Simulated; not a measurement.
`[CH3][Ta]([F])(=[S])[Cl]` and `[CH3][Ta]([NH2])(=[S])[Cl]` differ in one atom or group.

PBE0-D4/def2-TZVP geometries, multiplicity 1. Each molecule was computed in one conformer, which needn't be the lowest.

Elements past krypton have def2 core potentials.

| property | `[CH3][Ta]([F])(=[S])[Cl]` |
| --- | --- |
| HOMO energy (PBE/def2-TZVPP) / eV | -6.77 |
| LUMO energy (PBE/def2-TZVPP) / eV | -3.19 |
| HOMO energy (B3LYP/def2-TZVPP) / eV | -7.69 |
| size of the dipole moment (PBE/def2-TZVPP) / D | 2.30 |
| HOMO–LUMO gap (ωB97M-V/def2-TZVPP) / eV | 9.74 |
| LUMO energy (ωB97M-V/def2-TZVPP) / eV | -0.29 |

Question: What does the change do to each property? (Estimate.)

Answer: Computed: 
```
                                      property  `[CH3][Ta]([NH2])(=[S])[Cl]`  shift
             HOMO energy (PBE/def2-TZVPP) / eV                         -6.42   0.35
             LUMO energy (PBE/def2-TZVPP) / eV                         -2.76   0.43
           HOMO energy (B3LYP/def2-TZVPP) / eV                         -7.31   0.38
size of the dipole moment (PBE/def2-TZVPP) / D                          3.66   1.36
       HOMO–LUMO gap (ωB97M-V/def2-TZVPP) / eV                          9.79   0.05
         LUMO energy (ωB97M-V/def2-TZVPP) / eV                          0.13   0.42
```

With PBE0 the HOMO rises by 0.37 eV and the LUMO rises by 0.44 eV, so the gap widens by about 0.07 eV. PBE moves the HOMO by 0.35 eV and ωB97M-V by 0.36 eV. The zero-point energy changes by 61.2 kJ/mol with +6 modes. Dipoles are sizes alone; their direction can turn.

B3LYP here is the variant with VWN-RPA as its local correlation; programs differ in this.

Wall times of runs on species here (8 to 10 atoms): wB97M-V/def2-TZVPP single point (2 runs), 7 to 17 s each on 2 to 4 threads, plus one NVIDIA H100 GPU for one of the runs; PBE0-D4/def2-TZVP vibrational analysis (2 runs), 68 s to 3.3 min each on 2 to 4 threads, plus one NVIDIA H100 GPU for one of the runs. They ran on AMD EPYC 7R13 or AMD EPYC 9R45. The hosts and some GPUs were shared with other jobs. The program was a development build.
